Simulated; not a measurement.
Reactions of C4H9F, SMILES `CCCCF`.

Calculated with an electronic-structure code (gas phase, PBE0-D4/def2-TZVP geometries, no zero-point term in ΔE). CCSD(T)/CBS adds triple-zeta CCSD(T) − MP2 to the extrapolated MP2 energy (def2 sets, frozen cores). This one scheme is used for every species, atoms too. Functionals use def2-TZVPP. B3LYP here is the variant with VWN-RPA as its local correlation; programs differ in this. Open shells (•) are unrestricted, without spin–orbit coupling. Spin–orbit coupling would lower the free atoms: a little for C, F. def2 core potentials past Kr. For Se, Sn outer-core shells are correlated without core-valence functions, so the limit isn't a true one: a few kJ/mol of doubt a bond, and 10 to 20 or more in all where bonds break to atoms. Scalar relativity is left out up to krypton. One conformer a species, not always the lowest.

| reaction | CCSD(T)/CBS(def2) (eV) |
| --- | --- |
| `CCCCF` + `[SeH][SnH3]` → `C[Se][SnH3]` + `CCCF` | 0.09 |
| `CCCCF` + `CC(C)N` → `CCCCNC(C)C` + H–F | -0.10 |
| `CCCCF` → 4 C• + F• + 9 H• | ? |
| `CCCCF` + `NBO` → `NBOCCF` + `CC` | ? |
| `CCCCF` → `CCC(C)F` | -0.20 |
| `CCCCF` → `[CH2]CCF`• + `[CH3]`• | 4.19 |
| `CCCCF` + H₂S → `FCCCS` + CH₄ | 0.01 |
| `CCCCF` + H–F → `CCCF` + `CF` | 0.60 |
| `CCCCF` → `CCCF` + `[CH2]` (triplet) | 4.52 |
| `CCCCF` + `C=C(O)S` → `C=C(O)SCF` + `CCC` | ? |

Q: Fill in the missing values. (Best estimate.)

A: The calculation gave: `CCCCF` → 4 C• + F• + 9 H•: +56.78 eV; `CCCCF` + `NBO` → `NBOCCF` + `CC`: +0.50 eV; `CCCCF` + `C=C(O)S` → `C=C(O)SCF` + `CCC`: +0.05 eV.

Largest T1 diagnostic: 0.013, for `C=C(O)SCF`.

Wall times of runs on species here (2 to 25 atoms): PBE0-D4/def2-TZVPP single point (21 runs), 0.15 to 4.1 s each on 2 to 4 threads, plus one NVIDIA H100 GPU for one of the runs; PBE0-D4/def2-TZVP vibrational analysis (18 runs), 1.2 s to 3.5 min each on 2 to 4 threads. They ran on various AMD EPYC, Arm Neoverse and Intel Xeon processors (where recorded). Some hosts and some GPUs were shared, so the times are rough. The program was a development build.
